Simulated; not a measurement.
`C#Cc1ccc(C#Cc2ccc(C#Cc3ccccc3)cc2)cc1` with charge -1. Charge -1, multiplicity 2. Geometry r2SCAN-D4/def2-SVP, that of the neutral singlet; atoms count from 1.

Cartesian coordinates in Å:
```
C 0.0527 3.7403 -9.6460
C 0.0468 3.2990 -8.5104
C 0.0396 2.7827 -7.1822
C -0.9793 3.1461 -6.2746
C -0.9867 2.6425 -4.9796
C 0.0255 1.7577 -4.5446
C 0.0182 1.2424 -3.2177
C 0.0106 0.8016 -2.0752
C 0.0035 0.2883 -0.7475
C -0.6654 -0.9187 -0.4444
C -0.6717 -1.4195 0.8517
C -0.0110 -0.7319 1.8944
C -0.0174 -1.2455 3.2220
C -0.0229 -1.6898 4.3629
C -0.0302 -2.2045 5.6924
C -1.0502 -1.8384 6.5977
C -1.0524 -2.3445 7.8970
C -0.0453 -3.2205 8.3161
C 0.9692 -3.5899 7.4263
C 0.9814 -3.0897 6.1248
C 0.6579 0.4750 1.5907
C 0.6645 0.9761 0.2947
C 1.0439 1.3940 -5.4539
C 1.0509 1.8977 -6.7489
H 0.0588 4.1303 -10.6469
H -1.7656 3.8301 -6.6036
H -1.7781 2.9282 -4.2823
H -1.1799 -1.4566 -1.2446
H -1.1912 -2.3540 1.0779
H -1.8348 -1.1539 6.2655
H -1.8480 -2.0535 8.5891
H -0.0517 -3.6163 9.3358
H 1.7585 -4.2749 7.7496
H 1.7716 -3.3754 5.4258
H 1.1721 1.0129 2.3911
H 1.1837 1.9108 0.0688
H 1.8300 0.7097 -5.1253
H 1.8423 1.6118 -7.4463
```

Single mean-field runs in def2-TZVP are fitted with def2-universal-jkfit. The highest occupied level of the charge -1 doublet lies above zero (up to 0.55 eV). By energy differences its removal costs 0.57 eV (vertical, to the charge 0 singlet, at PBE0-D4/def2-TZVP); self-interaction error and the lack of diffuse functions both raise the level.

Problem. Estimate the Mulliken populations of the heavy atoms from the PBE0/def2-TZVP orbitals of the program.

Solution. 
| atom | charge (e) | spin (α − β) |
| --- | --- | --- |
| C1 | -0.26 | 0.14 |
| C2 | 0.06 | -0.04 |
| C3 | 0.01 | 0.12 |
| C4 | -0.21 | 0.02 |
| C5 | -0.21 | 0.03 |
| C6 | 0.00 | 0.11 |
| C7 | 0.05 | 0.07 |
| C8 | 0.04 | 0.07 |
| C9 | 0.00 | 0.11 |
| C10 | -0.21 | 0.02 |
| C11 | -0.21 | 0.03 |
| C12 | 0.00 | 0.12 |
| C13 | 0.10 | -0.03 |
| C14 | 0.03 | 0.12 |
| C15 | 0.01 | -0.01 |
| C16 | -0.19 | 0.01 |
| C17 | -0.14 | 0.00 |
| C18 | -0.10 | 0.02 |
| C19 | -0.14 | 0.00 |
| C20 | -0.19 | 0.01 |
| C21 | -0.21 | 0.03 |
| C22 | -0.21 | 0.02 |
| C23 | -0.21 | 0.03 |
| C24 | -0.21 | 0.02 |
Mulliken values and Mayer orders depend strongly on the basis.

Problem. Where does the spin sit?

Solution. Summed by element: C 1.02, H -0.02, of 1 unpaired in all. Largest on single atoms: C1 0.14, C3 0.12, C14 0.12.

Problem. And the Mayer bond orders between bonded heavy atoms (over 0.3)?

Solution. C1–C2 2.61 (1.22 Å); C2–C3 1.18 (1.42 Å); C3–C4 1.28 (1.41 Å); C3–C24 1.28 (1.41 Å); C4–C5 1.50 (1.39 Å); C5–C6 1.29 (1.41 Å); C6–C7 1.12 (1.42 Å); C6–C23 1.28 (1.41 Å); C7–C8 2.59 (1.22 Å); C8–C9 1.13 (1.42 Å); C9–C10 1.29 (1.41 Å); C9–C22 1.29 (1.41 Å); C10–C11 1.50 (1.39 Å); C11–C12 1.27 (1.41 Å); C12–C13 1.14 (1.42 Å); C12–C21 1.27 (1.41 Å); C13–C14 2.60 (1.22 Å); C14–C15 1.04 (1.43 Å); C15–C16 1.38 (1.41 Å); C15–C20 1.38 (1.41 Å); C16–C17 1.46 (1.39 Å); C17–C18 1.40 (1.40 Å); C18–C19 1.40 (1.40 Å); C19–C20 1.46 (1.39 Å); C21–C22 1.50 (1.39 Å); C23–C24 1.50 (1.39 Å).
